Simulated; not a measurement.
Mt, 109 electrons, occupied as [Hg] 5f14 6p5 6d8 7s2 (a chosen configuration; the ground configuration is not known).

Method: scalar-relativistic Kohn-Sham, PBEsol, spin-polarised, spherical densities, point nucleus; open shells are filled with parallel spins first (spin-orbit coupling, left out, can overturn this in heavy ions); computed with a radial shooting solver on a logarithmic mesh with Libxc functionals.

Energy parts (eV):
part                       energy
total                 -1188887.02
kinetic                1560377.18
electron-nucleus      -3158290.43
Hartree                 426426.63
exchange-correlation    -17400.40

Orbitals (lengths in bohr, moments of r in powers of bohr; <r^-3> diverges for s and p1/2; r(max) is where P^2 peaks):
orbital	occ.	eigenvalue (eV)	<r^-3>	r(max)	<r>
1s up	1	-179586.2	-	0.005607	0.01026
1s down	1	-179586.1	-	0.005607	0.01026
2s up	1	-36077.91	-	0.03597	0.04312
2s down	1	-36077.81	-	0.03597	0.04312
2p up	3	-27447.51	102100	0.03306	0.04307
2p down	3	-27447.39	102100	0.03306	0.04307
3s up	1	-9586.432	-	0.1038	0.1124
3s down	1	-9586.360	-	0.1038	0.1124
3p up	3	-7279.162	26550	0.1120	0.1217
3p down	3	-7279.088	26550	0.1120	0.1217
3d up	5	-5832.905	2419	0.09255	0.1120
3d down	5	-5832.814	2419	0.09255	0.1120
4s up	1	-2691.632	-	0.2303	0.2402
4s down	1	-2691.511	-	0.2303	0.2402
4p up	3	-1946.163	7609	0.2565	0.2684
4p down	3	-1946.045	7609	0.2565	0.2684
4d up	5	-1395.530	651.0	0.2591	0.2771
4d down	5	-1395.399	651.0	0.2591	0.2771
4f up	7	-872.3044	152.5	0.2189	0.2640
4f down	7	-872.1796	152.5	0.2189	0.2640
5s up	1	-676.6418	-	0.4609	0.4768
5s down	1	-676.3817	-	0.4609	0.4769
5p up	3	-431.1308	2125	0.5266	0.5509
5p down	3	-430.8937	2125	0.5266	0.5509
5d up	5	-233.5763	158.3	0.5809	0.6252
5d down	5	-233.2932	158.4	0.5809	0.6248
6s up	1	-115.8203	-	0.9276	0.9936
6s down	1	-114.6607	-	0.9257	0.9908
6p up	3	-52.9033	393.3	1.131	1.252
5f up	7	-52.4853	25.31	0.6544	0.7748
5f down	7	-51.9095	25.49	0.6538	0.7716
6p down	2	-51.2527	397.0	1.128	1.251
7s up	1	-8.8455	-	2.220	2.604
7s down	1	-7.9992	-	2.253	2.672
6d up	5	-7.2573	15.06	1.513	1.909
6d down	3	-5.7895	14.33	1.521	1.968

The highest occupied level is 6d down at -5.790 eV. Summed over all electrons, <r^2> = 81.70 bohr^2, which gives a Langevin (diamagnetic) susceptibility term of -64.7 x 10^-6 cm^3/mol. The density falls to 0.001 e/bohr^3 at r = 4.48 bohr. Spin moment in Bohr magnetons: 3.

Timing: the calculation behind this took 0.41 s of wall time on one thread (processor not recorded).
